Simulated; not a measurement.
Q: Charge is removed step by step from the 5s up level of Ru, starting from [Kr] 4d7 5s(up 1, down 0). Level of theory: scalar-relativistic Kohn-Sham, LDA (Slater exchange, Perdew-Wang correlation), spin-polarised, spherical densities, finite nucleus; open shells are filled with parallel spins first (spin-orbit coupling, left out, can overturn this in heavy ions); Fermi nuclear charge, rms radius 4.4809 fm (a radial shooting solver on a logarithmic mesh with Libxc functionals). At the starting occupation the eigenvalue is -4.967 eV. Estimate the energy to remove one whole electron from this level, the eigenvalue at the end, and how far E(n) bends from a straight line.

A: Delta-SCF 8.033 eV; final eigenvalue -11.185 eV; the deviation from the straight line is -0.779 eV at 0.5 electron removed, the largest on the grid computed. Slater's transition state (half an electron removed) gives 8.014 eV. Integrating minus the eigenvalue over the occupation (Janak's theorem) gives 8.035 eV. In this scalar-relativistic scheme the density is built from large components alone, so the theorem holds only approximately. The mean slope of the eigenvalue, de/dn, is 6.22 eV per electron. Ionisation energy of Ru in the NIST Atomic Spectra Database: 7.361 eV (measured).

Run times: 11 timed runs behind this took 0.19 to 0.21 s of wall time each (median 0.2 s), on one thread (processor not recorded).
